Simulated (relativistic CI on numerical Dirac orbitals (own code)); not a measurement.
Radial Dirac CI calculation of S¹¹⁺.

Command:

```sh
python run_levels.py task.json out
```

Input:

```
atom S  Z=16  charge=11  electrons=5
nucleus A=32  rms_radius_fm=3.2611
hamiltonian dirac-coulomb  breit=on  qed=on  c_scale=1.25
orbitals kli  potential=per-configuration
slater_scale 1
correlation none
mixing on
grid step=0.0125 r_max=8.2
scf mixing=0.4 start=green max_iterations=150 tolerance=2e-08 node_fill=0.05
configurations
  [He] 2s2 2p
  [He] 2s 2p2
  [He] 2p3
end
```

Output:

```
SCF 1: [He] 2s2 2p
 iter      energy (Ha)   residual   last orbital (Ha)
    1      -315.775296   1.27e+00    -26.07284
    2      -316.615597   7.43e-01    -23.71509
    3      -317.049262   3.51e-02    -20.90487
    4      -317.049483   2.83e-02    -20.84763
    5      -317.050152   9.21e-05    -20.71611
    6      -317.050152   1.09e-04    -20.71602
    7      -317.050152   2.16e-06    -20.71660
    8      -317.050152   1.28e-06    -20.71660
    9      -317.050152   2.18e-09    -20.71661
SCF 2: [He] 2s 2p2
 iter      energy (Ha)   residual   last orbital (Ha)
    1      -314.246932   1.35e+00    -26.07284
    2      -315.241659   7.83e-01    -23.55239
    3      -315.752589   1.32e-02    -20.42031
    4      -315.752678   4.66e-03    -20.42682
    5      -315.752685   1.05e-04    -20.40174
    6      -315.752685   3.13e-05    -20.40195
    7      -315.752685   1.93e-07    -20.40189
    8      -315.752685   1.74e-08    -20.40189
SCF 3: [He] 2p3
 iter      energy (Ha)   residual   last orbital (Ha)
    1      -312.246117   1.42e+00    -26.07284
    2      -313.440540   8.19e-01    -23.39188
    3      -314.045812   2.03e-02    -20.09496
    4      -314.046181   8.88e-03    -20.13703
    5      -314.046240   1.82e-04    -20.09684
    6      -314.046240   3.72e-05    -20.09757
    7      -314.046240   4.97e-07    -20.09776
    8      -314.046240   6.58e-08    -20.09776
    9      -314.046240   1.69e-09    -20.09776
orbital energies (Ha): 1s -107.3629  2s -22.1270  2p1/2 -20.7606  2p3/2 -20.7166
configuration averages (Ha): Dirac-Coulomb, Breit, QED
  2s2 2p                        -317.050152    0.041686    0.056543
  2s 2p2                        -315.752685    0.041945    0.053785
  2p3                           -314.046240    0.042554    0.051042
levels: no., configuration, term, J, E (cm-1), weight
   1 2s2 2p                 2P*  1/2              0.0  0.97
   2 2s2 2p                 2P*  3/2           8360.4  0.97
   3 2s 2p2                 4P   1/2         183400.0  1.00
   4 2s 2p2                 4P   3/2         186362.8  1.00
   5 2s 2p2                 4P   5/2         190681.5  1.00
   6 2s 2p2                 2D   3/2         345177.3  1.00
   7 2s 2p2                 2D   5/2         345190.4  1.00
   8 2s 2p2                 2S   1/2         437940.4  0.98
   9 2s 2p2                 2P   1/2         470744.7  0.98
  10 2s 2p2                 2P   3/2         475677.1  1.00
  11 2p3                    4S*  3/2         595872.8  1.00
  12 2p3                    2D*  3/2         688014.2  1.00
  13 2p3                    2D*  5/2         688069.7  1.00
  14 2p3                    2P*  1/2         774399.4  0.97
lowest total energy -317.088925 Ha
end: converged
```

Against the reference input this run has: speed of light × 1.25. The reference run ends at -317.455068 Ha with Breit and QED terms. With a changed speed of light or nuclear radius the levels are not those of the real ion, and the QED model is not rescaled.

Run time about 0.12 s of CPU on one thread of AMD EPYC 7R43 64-Core (shared host).
